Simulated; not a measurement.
All-electron atom: Es XXIII in [Xe] 4f14 5d9 (the NIST ground configuration). Method: scalar-relativistic Kohn-Sham, exchange-only LDA, spin-polarised, spherical densities, point nucleus; open shells are filled with parallel spins first (spin-orbit coupling, left out, can overturn this in heavy ions); computed with a radial shooting solver on a logarithmic mesh with Libxc functionals.

Radial electron density D(r) = 4 pi r^2 rho(r):

```
   r/bohr * D(r) (the largest magnitude, 198, reaches the edge; | marks zero)
 0.001133 |          *
 0.001475 |             *
 0.001921 |                  *
 0.002501 |                       *
 0.003256 |                             *
  0.00424 |                                  *
 0.005566 |                                      *
 0.007247 |                                        *
 0.009437 |                                       *
  0.01229 |                                    *
    0.016 |                                  *
  0.02083 |                                      *
  0.02735 |                                               *
  0.03561 |                                                      *
  0.04637 |                                                   *
  0.06038 |                                            *
  0.07862 |                                             *
   0.1024 |                                                     *
   0.1344 |                                              *
    0.175 |                                  *
   0.2278 |                                     *
   0.2967 |                                    *
   0.3863 |                     *
   0.5071 |            *
   0.6603 |          *
   0.8597 |    *
    1.119 |*
    1.458 *
    1.898 *
```

D(r) has 4 maxima, at r = 0.00731, 0.0380, 0.107, 0.261 bohr, and minima at 0.0153, 0.0670, 0.187 bohr, inside which lie 1.81, 10.73, 30.09 electrons.

Time and hardware: the run behind this needed 0.33 s of wall time on one thread (processor not recorded).
